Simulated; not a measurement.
`C[SiH](F)B[SiH3]` + H–F → `FB[SiH3]` + `C[SiH2]F` at 600 K and 1 bar (cleavage of the B–Si bond).

Calculated with an electronic-structure code (gas phase, PBE0-D4/def2-TZVP geometries, no zero-point term in ΔE). CCSD(T)/CBS is the MP2 limit (def2-TZVPP, def2-QZVPP) plus CCSD(T) − MP2 in def2-TZVPP, frozen cores. This one scheme is used for every species. One conformer a species, not always the lowest.

| species | CCSD(T)/CBS energy (Eh) | H − E (kJ/mol) | S (J/(mol·K)) |
| --- | --- | --- | --- |
| `C[SiH](F)B[SiH3]` | -745.64129 | 301.6 | 516.9 |
| H–F | -100.39570 | 42.3 | 194.0 |
| `FB[SiH3]` | -416.08982 | 146.0 | 360.6 |
| `C[SiH2]F` | -430.00374 | 191.3 | 351.0 |

H − E and S are ideal-gas, rigid-rotor, harmonic terms from PBE0-D4/def2-TZVP, for one conformer and one mirror image of each species. 1 Eh = 2625.50 kJ/mol, R = 8.31446 J/(mol·K).

Question: By hand: ΔE, ΔH, ΔS and ΔG.

Answer: ΔE = (-416.08982) + (-430.00374) − (-745.64129) − (-100.39570) = -0.05657 Eh = -148.5 kJ/mol. Δ(H − E) = 146.0 + 191.3 − 301.6 − 42.3 = -6.6, so ΔH = -155.1 kJ/mol. ΔS = 360.6 + 351.0 − 516.9 − 194.0 = 0.7 J/(mol·K). ΔG = -155.1 − 600 × (0.7)/1000 = -155.5 kJ/mol.

Question: By hand: the equilibrium constant, and the temperature at which ΔG would vanish if ΔH and ΔS stayed fixed.

Answer: log₁₀ K = −ΔG/(RT ln 10) = 13.5. ΔH and −TΔS have one sign here, so there is no such temperature. One of them is within its doubt of zero, so this could turn.

The number of gas molecules stays the same, so ΔS is small and ΔH decides. A doubt of 5 kJ/mol in ΔE shifts log₁₀ K by 0.4 here. Other conformers and mirror images would add mixing entropy, several J/(mol·K) or more a flexible species. Modes under 60 cm⁻¹, often nearly free rotors, make the harmonic entropy too high. These are equilibria of isolated gas molecules and say nothing of rates. Largest T1 diagnostic: 0.014 (customary marks: 0.02 for closed shells, 0.045 for open ones).

Wall-clock times of runs on species here (2 to 13 atoms): CCSD(T)/def2-QZVPP single point, 0.75 s on 2 threads; CCSD(T)/def2-TZVPP single point (4 runs), 0.25 to 75 s each on 2 to 4 threads, plus one NVIDIA H100 GPU for one of the runs; PBE0-D4/def2-TZVP relaxation (4 runs), 0.76 to 43 s each on 2 to 4 threads; PBE0-D4/def2-TZVP vibrational analysis (4 runs), 1.2 s to 1.9 min each on 2 to 4 threads. The processor was AMD EPYC 7R13 (where recorded). Some hosts and some GPUs were shared with other jobs. The program was a development build.
